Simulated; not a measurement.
Reactions of `CC#[C][SnH3]`.

Computed with an electronic-structure code on PBE0-D4/def2-TZVP structures; ΔE is electronic, products minus reactants. CBS: MP2 limit from def2 TZ/QZ plus the TZ coupled-cluster correction, frozen cores. This one scheme is used for every species. DFT in def2-TZVPP. def2 core potentials past Kr. For Ge, Sn outer-core shells are correlated without core-valence functions, which leaves a few kJ/mol of doubt a bond. Scalar relativity is left out up to krypton. One conformer a species, not always the lowest.

```json
{"reaction": "`CC#[C][SnH3]` + `O=CO` → `O=C[O][SnH3]` + `C#CC`", "ωB97M-V (eV)": "-0.29", "CCSD/CBS(def2) (eV)": "-0.30", "PBE-D4 (eV)": "-0.29", "CCSD(T)/CBS(def2) (eV)": "-0.32"}
{"reaction": "`CC#[C][SnH3]` + `CSS` → `CS[S][SnH3]` + `C#CC`", "ωB97M-V (eV)": "-0.44", "CCSD/CBS(def2) (eV)": "-0.47", "PBE-D4 (eV)": "-0.51", "CCSD(T)/CBS(def2) (eV)": "-0.48"}
{"reaction": "`CC#[C][SnH3]` + `CCS` → `CC[S][SnH3]` + `C#CC`", "ωB97M-V (eV)": "-0.39", "CCSD/CBS(def2) (eV)": "-0.41", "PBE-D4 (eV)": "-0.45", "CCSD(T)/CBS(def2) (eV)": "-0.42"}
{"reaction": "`CC#[C][SnH3]` + NH₃ → `[NH2][SnH3]` + `C#CC`", "ωB97M-V (eV)": "0.31", "CCSD/CBS(def2) (eV)": "0.30", "PBE-D4 (eV)": "0.29", "CCSD(T)/CBS(def2) (eV)": "0.31"}
{"reaction": "`CC#[C][SnH3]` + `[OH][GeH3]` → `CC#C[O][GeH3]` + `[SnH4]`", "ωB97M-V (eV)": "1.01", "CCSD/CBS(def2) (eV)": "1.17", "PBE-D4 (eV)": "0.87", "CCSD(T)/CBS(def2) (eV)": "1.17"}
{"reaction": "`CC#[C][SnH3]` + `O[SiH2][SiH3]` → `[SiH3][SiH2][O][SnH3]` + `C#CC`", "ωB97M-V (eV)": "-0.19", "CCSD/CBS(def2) (eV)": "-0.23", "PBE-D4 (eV)": "-0.16", "CCSD(T)/CBS(def2) (eV)": "-0.22"}
{"reaction": "`CC#[C][SnH3]` + `OBOCF` → `OB[O][SnH3]` + `CC#CCF`", "ωB97M-V (eV)": "-0.38", "CCSD/CBS(def2) (eV)": "-0.42", "PBE-D4 (eV)": "-0.44", "CCSD(T)/CBS(def2) (eV)": "-0.42"}
{"reaction": "`CC#[C][SnH3]` + `[SH][GeH3]` → `CC#C[S][GeH3]` + `[SnH4]`", "ωB97M-V (eV)": "0.54", "CCSD/CBS(def2) (eV)": "0.63", "PBE-D4 (eV)": "0.35", "CCSD(T)/CBS(def2) (eV)": "0.61"}
{"reaction": "`CC#[C][SnH3]` + `[NH2][Al]([F])[SH]` → `C[S][Al]([NH2])[F]` + `C#[C][SnH3]`", "ωB97M-V (eV)": "0.49", "CCSD/CBS(def2) (eV)": "0.48", "PBE-D4 (eV)": "0.52", "CCSD(T)/CBS(def2) (eV)": "0.46"}
{"reaction": "`CC#[C][SnH3]` + `OBO` → `OB[O][SnH3]` + `C#CC`", "ωB97M-V (eV)": "-0.12", "CCSD/CBS(def2) (eV)": "-0.14", "PBE-D4 (eV)": "-0.10", "CCSD(T)/CBS(def2) (eV)": "-0.14"}
```

Largest T1 diagnostic: 0.017, for `O=C[O][SnH3]`.

Wall-clock times of runs on species here (4 to 12 atoms): PBE-D4/def2-TZVPP single point (24 runs), 0.4 to 3.9 s each on 2 to 4 threads; PBE0-D4/def2-TZVPP single point (24 runs), 0.4 to 4.9 s each on 2 to 4 threads; B97M-V/def2-TZVPP single point (16 runs), 1.1 to 15 s each on 2 to 4 threads; PBE0-D4/def2-TZVP relaxation (24 runs), 2.2 to 49 s each on 2 to 4 threads; CCSD(T)/def2-TZVPP single point (24 runs), 1.6 s to 5.3 min each on 2 to 4 threads, plus one NVIDIA H100 GPU for 2 of the runs; PBE0-D4/def2-TZVP vibrational analysis (16 runs), 7.5 s to 4.5 min each on 2 to 4 threads. They ran on various AMD EPYC, Arm Neoverse and Intel Xeon processors (where recorded). Some hosts and some GPUs were shared, and the program was a development build.
